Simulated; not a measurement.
Single points on InMe2Ph (C8H11In).

```yaml
crystal:
  periodic: [false, false, false]
  atoms:
    - {symbol: In, position_ang: [0.806736, 1.427147, -0.003143]}
    - {symbol: C, position_ang: [2.776547, 1.508251, 0.945514]}
    - {symbol: H, position_ang: [3.012252, 0.561546, 1.468730]}
    - {symbol: H, position_ang: [2.819909, 2.343661, 1.672402]}
    - {symbol: H, position_ang: [3.551572, 1.689774, 0.173384]}
    - {symbol: C, position_ang: [-0.142222, 3.153525, -0.955220]}
    - {symbol: H, position_ang: [-1.072496, 2.864095, -1.480978]}
    - {symbol: H, position_ang: [0.552448, 3.622058, -1.680579]}
    - {symbol: H, position_ang: [-0.390981, 3.911764, -0.185085]}
    - {symbol: C, position_ang: [-0.266233, -0.471302, 0.001041]}
    - {symbol: C, position_ang: [-1.522167, -0.600315, -0.634560]}
    - {symbol: C, position_ang: [-2.215870, -1.821803, -0.635041]}
    - {symbol: C, position_ang: [-1.662646, -2.941866, 0.006368]}
    - {symbol: C, position_ang: [-0.416326, -2.836224, 0.644701]}
    - {symbol: C, position_ang: [0.272506, -1.612005, 0.638738]}
    - {symbol: H, position_ang: [-1.975261, 0.267488, -1.143271]}
    - {symbol: H, position_ang: [-3.193347, -1.901630, -1.136820]}
    - {symbol: H, position_ang: [-2.204648, -3.900459, 0.008677]}
    - {symbol: H, position_ang: [0.020086, -3.713051, 1.148952]}
    - {symbol: H, position_ang: [1.250120, -1.550654, 1.146192]}
basis:
  gaussian: {orbitals: def2-SVP, initial_orbitals: start.molden}
hamiltonian: {xc: pbe, dispersion: d4}
scf: {omitted_lower_state_checks: [starts]}
output: {orbitals: {seedname: orbitals}}
```

The file start.molden holds the orbitals of an earlier run on this structure, at another level or in another basis.

```sh
$ dft run in.yaml --threads 4 --pin off --events-out ev --progress --plain --max-ram 6963MiB
```

Shortened log:

```
Functional definition: PBE
2218 factors; their error is unknown
mean field evaluation 1: about -13630.7761 eV, gradient 2.8e1 eV
mean field evaluation 2: about -13631.1874 eV, gradient 5.7e-1 eV
mean field evaluation 4: about -13631.0851 eV, gradient 4.0e-1 eV
mean field evaluation 8: about -13631.0855 eV, gradient 1.7e-5 eV
mean field -13631.08547752 eV, -500.9331518172 hartree, gradient 1.7e-5 eV, S^2 0.000000; 0 other end points of the search recorded, 0 dependent functions left out
reference -13631.08552980 eV, -500.9331537387 hartree; 40, 40 occupied and 153, 153 virtual orbitals, 2218 factors
Total energy: -13631.62320124 eV, -500.9529127993 hartree
Checks for a lower state left out: starts
```

It took 2.9 s on 4 threads of Arm Neoverse V2 on a shared host.

As the first input, with `gaussian: {orbitals: def2-TZVP, initial_orbitals: start.molden}`, `hamiltonian: {xc: {name: r2SCAN0}, dispersion: d4}` (abridged; 17 s):

```
Functional definition: r2SCAN0
mean field -13646.81331702 eV, -501.5111392583 hartree, gradient 1.6e-5 eV, S^2 0.000000
Total energy: -13646.98109796 eV, -501.5173050940 hartree
Checks for a lower state left out: starts
```

Geometry: PBE-D4/def2-SVP.

In the def2 sets In takes a core potential; there is no spin–orbit coupling.
